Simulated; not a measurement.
Single points on BiC8⁺.

```yaml
crystal:
  periodic: [false, false, false]
  atoms:
    - {symbol: Bi, position_ang: [-0.982823, -3.305914, -0.226373]}
    - {symbol: C, position_ang: [1.557786, 0.685656, -0.146586]}
    - {symbol: C, position_ang: [-1.083976, -1.138512, 0.212501]}
    - {symbol: C, position_ang: [-1.139256, 1.447657, 0.163313]}
    - {symbol: C, position_ang: [1.337925, -0.553824, -0.088398]}
    - {symbol: C, position_ang: [-1.380872, 0.214005, 0.313637]}
    - {symbol: C, position_ang: [0.259285, -1.447832, -0.080408]}
    - {symbol: C, position_ang: [0.070489, 2.017800, -0.071475]}
    - {symbol: C, position_ang: [1.361452, 2.080965, -0.076210]}
basis:
  gaussian: {orbitals: def2-TZVP, initial_orbitals: start.molden}
total_charge: 1
hamiltonian: {xc: {name: r2SCANh}, dispersion: d4}
scf: {omitted_lower_state_checks: [starts]}
output: {orbitals: {seedname: orbitals}}
```

The file start.molden holds the orbitals of an earlier run on this structure, at another level or in another basis.

```sh
$ dft run in.yaml --threads 4 --pin off --events-out ev --progress --plain --max-ram 4787MiB
```

Output, abridged:

```
Functional definition: r2SCANh
1803 factors; their error is unknown
mean field evaluation 1: about -14117.4622 eV, gradient 5.9e0 eV
mean field evaluation 2: about -14117.5088 eV, gradient 6.6e-2 eV
mean field evaluation 4: about -14117.5344 eV, gradient 9.6e-4 eV
mean field -14117.53438779 eV, -518.8098195429 hartree, gradient 1.5e-5 eV, S^2 0.000000; 0 other end points of the search recorded, 0 dependent functions left out
reference -14117.53440052 eV, -518.8098200106 hartree; 35, 35 occupied and 263, 263 virtual orbitals, 1803 factors
Total energy: -14117.64050627 eV, -518.8137193251 hartree
Checks for a lower state left out: starts
```

It took 10 s on 4 threads of Arm Neoverse V2 on a shared host, peak host memory 1.1 GiB.

First input, but with `gaussian: {orbitals: def2-SVP, initial_orbitals: start.molden}`, `correlation: {method: ccsd_t}` and without the key `hamiltonian` (abridged; 41 s):

```
Functional definition: HF
mean field evaluation 16: about -14008.7891 eV, gradient 3.9e1 eV
mean field evaluation 32: about -14023.2507 eV, gradient 1.0e1 eV
mean field evaluation 64: about -14024.2533 eV, gradient 6.4e0 eV
mean field -14029.14739076 eV, -515.5616573129 hartree, gradient 2.2e-6 eV, S^2 0.000000; unrestricted orbitals would lower it
mean field evaluation 96: about -14029.1848 eV, gradient 2.6e0 eV
12 core orbitals not correlated: weight in the atoms' cores, before any rotation towards them, 1.000 or more for the frozen orbitals, at most 0.000 for the correlated occupied ones
second order -30.22189567 eV of doubles, -0.00000000 eV of singles
cycle   1  -28.44587600 eV  change     1.8e0 eV  update   2.5e-1
cycle   2  -29.91758305 eV  change    -1.5e0 eV  update   1.0e-1
cycle   3  -30.30976214 eV  change   -3.9e-1 eV  update   6.0e-2
cycle   4  -30.37605532 eV  change   -6.6e-2 eV  update   3.3e-2
cycle   5  -30.37677348 eV  change   -7.2e-4 eV  update   1.9e-2
cycle   6  -30.39268403 eV  change   -1.6e-2 eV  update   1.2e-2
cycle   7  -30.39289524 eV  change   -2.1e-4 eV  update   6.5e-3
cycle   8  -30.39515639 eV  change   -2.3e-3 eV  update   3.7e-3
cycle   9  -30.39910033 eV  change   -3.9e-3 eV  update   1.8e-3
cycle  10  -30.39946981 eV  change   -3.7e-4 eV  update   9.5e-4
cycle  11  -30.39855805 eV  change    9.1e-4 eV  update   5.6e-4
cycle  12  -30.39917194 eV  change   -6.1e-4 eV  update   3.1e-4
cycle  13  -30.39896245 eV  change    2.1e-4 eV  update   2.0e-4
cycle  14  -30.39910251 eV  change   -1.4e-4 eV  update   1.1e-4
cycle  15  -30.39911953 eV  change   -1.7e-5 eV  update   5.9e-5
cycle  16  -30.39905998 eV  change    6.0e-5 eV  update   3.4e-5
cycle  17  -30.39904611 eV  change    1.4e-5 eV  update   2.0e-5
perturbative correction -2.20681078 eV, -0.0810988003 hartree
Total energy: -14061.75324765 eV, -516.7599004526 hartree
Checks for a lower state left out: starts
```

The first input with `gaussian: {orbitals: def2-SVP, initial_orbitals: start.molden}`, `hamiltonian: {xc: pbe0, dispersion: d4}` (abridged; 2.2 s):

```
Functional definition: PBE0
mean field -14101.43512722 eV, -518.2181826292 hartree, gradient 1.5e-5 eV, S^2 0.000000
Total energy: -14101.78104671 eV, -518.2308949361 hartree
Checks for a lower state left out: starts
```

As the first input, with `correlation: {method: mp2}` and without the key `hamiltonian` (abridged; 13 s):

```
Functional definition: HF
mean field -14038.62344798 eV, -515.9098959924 hartree, gradient 3.8e-6 eV, S^2 0.000000; unrestricted orbitals would lower it
mean field evaluation 16: about -14039.2285 eV, gradient 2.0e-1 eV
12 core orbitals not correlated: weight in the atoms' cores, before any rotation towards them, 1.000 or more for the frozen orbitals, at most 0.000 for the correlated occupied ones
second order -43.91532726 eV of doubles, -0.00000000 eV of singles
Total energy: -14082.53877524 eV, -517.5237545024 hartree
Checks for a lower state left out: starts
```

First input, but with `hamiltonian: {xc: pbe, dispersion: d4}`, `output: {forces: true, orbitals: {seedname: orbitals}}` (abridged; 4.6 s):

```
Functional definition: PBE
mean field -14112.08757021 eV, -518.6096526887 hartree, gradient 1.7e-5 eV, S^2 0.000000
Total energy: -14112.49142023 eV, -518.6244939030 hartree
Atom 0 force     0.168645     0.598723     0.107515 eV/Å
Atom 1 force    -0.426278    -0.693048     0.031251 eV/Å
Atom 2 force     0.075531    -0.008577    -0.117202 eV/Å
Atom 3 force     0.297279    -0.547437     0.005421 eV/Å
Atom 4 force    -0.076270     0.684824     0.001897 eV/Å
Atom 5 force     0.378304     0.465766    -0.109280 eV/Å
Atom 6 force    -0.093607     0.038049    -0.014404 eV/Å
Atom 7 force     0.099014    -0.432730     0.074128 eV/Å
Atom 8 force    -0.422617    -0.105570     0.020674 eV/Å
Dipole moment:    -0.247896     0.127274    -0.030188 e Å
Checks for a lower state left out: starts
```

As the first input, with `gaussian: {orbitals: def2-SVP, initial_orbitals: start.molden}`, `hamiltonian: {xc: pbe, dispersion: d4}` (abridged; 1.6 s):

```
Functional definition: PBE
mean field -14102.96898228 eV, -518.2745507629 hartree, gradient 1.2e-5 eV, S^2 0.000000
Total energy: -14103.37281979 eV, -518.2893915180 hartree
Checks for a lower state left out: starts
```

The first input with `hamiltonian: {xc: {name: BLYP}, dispersion: d4}` (abridged; 4 s):

```
Functional definition: BLYP
mean field -14118.59798081 eV, -518.8489058652 hartree, gradient 1.4e-5 eV, S^2 0.000000
Total energy: -14119.47924849 eV, -518.8812918551 hartree
Checks for a lower state left out: starts
```

Geometry: PBE-D4/def2-SVP.

In the def2 sets Bi takes a core potential; there is no spin–orbit coupling. Correlated methods freeze 12 core orbitals; core or outer-core shells of Bi are correlated, in sets that lack core-valence functions. The restricted singlet is unstable towards broken spin symmetry in Hartree–Fock (as tested in another run); at r2SCANh-D4/def2-TZVP, PBE0-D4/def2-SVP, PBE-D4/def2-TZVP, PBE-D4/def2-SVP and others this wasn't settled. At CCSD(T)/def2-SVP T1 of the charge 1 singlet is large (up to 0.036), so the single-reference result is doubtful. At CCSD(T)/def2-SVP, MP2/def2-TZVP the restricted singlet (for correlated methods, its reference) is unstable: a solution with broken spin symmetry lies lower. Another isomer (singlet) lies 0.80 eV lower at PBE0-D4/def2-TZVP; other spin states weren't run for this one.
